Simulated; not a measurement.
C5H5, SMILES `C1=C[CH+]C=C1` (excited singlet) (charge 1, multiplicity 1). This singlet is an excited state, 0.32 eV above the relaxed triplet at the level frozen-core CCSD(T)/6-31g // B3LYP-D3(BJ)/def2-TZVP.

Method: the program with BLYP/cc-pVTZ // B3LYP-D3(BJ)/def2-TZVP.

Input:
```yaml
crystal:
  periodic: [false, false, false]
  atoms:
    - { symbol: C, position_ang: [-1.006033, -0.681625, 0.107686] }
    - { symbol: C, position_ang: [-1.056489, 0.658062, 0.038277] }
    - { symbol: C, position_ang: [0.311087, 1.108912, -0.082203] }
    - { symbol: C, position_ang: [1.242189, 0.003896, -0.087349] }
    - { symbol: C, position_ang: [0.503114, -1.111103, 0.025208] }
    - { symbol: H, position_ang: [-1.825422, -1.380014, 0.203192] }
    - { symbol: H, position_ang: [-1.92374, 1.296909, 0.064327] }
    - { symbol: H, position_ang: [0.603682, 2.151918, -0.159521] }
    - { symbol: H, position_ang: [2.313139, 0.091161, -0.167225] }
    - { symbol: H, position_ang: [0.838472, -2.138115, 0.057606] }
basis:
  gaussian: { orbitals: cc-pVTZ }
hamiltonian:
  xc: blyp
total_charge: 1
```

Output:

```
Functional definition: BLYP
1120 factors; their error is unknown
mean field evaluation 1: about -5239.7470 eV, gradient 8.1e1 eV
mean field evaluation 2: about -5216.7747 eV, gradient 1.2e2 eV
mean field evaluation 4: about -5254.1344 eV, gradient 2.2e1 eV
mean field evaluation 8: about -5255.4166 eV, gradient 2.1e-1 eV
mean field evaluation 16: about -5255.3968 eV, gradient 2.9e-4 eV
mean field evaluation 32: about -5255.3512 eV, gradient 1.5e0 eV
mean field -5255.39679612 eV, -193.1322700215 hartree, gradient 2.8e-5 eV, S^2 0.000000; 3 other end points of the search recorded, 0 dependent functions left out
reference -5255.39712001 eV, -193.1322819243 hartree; 17, 17 occupied and 203, 203 virtual orbitals, 1120 factors
Total energy: -5255.39712001 eV, -193.1322819243 hartree
```
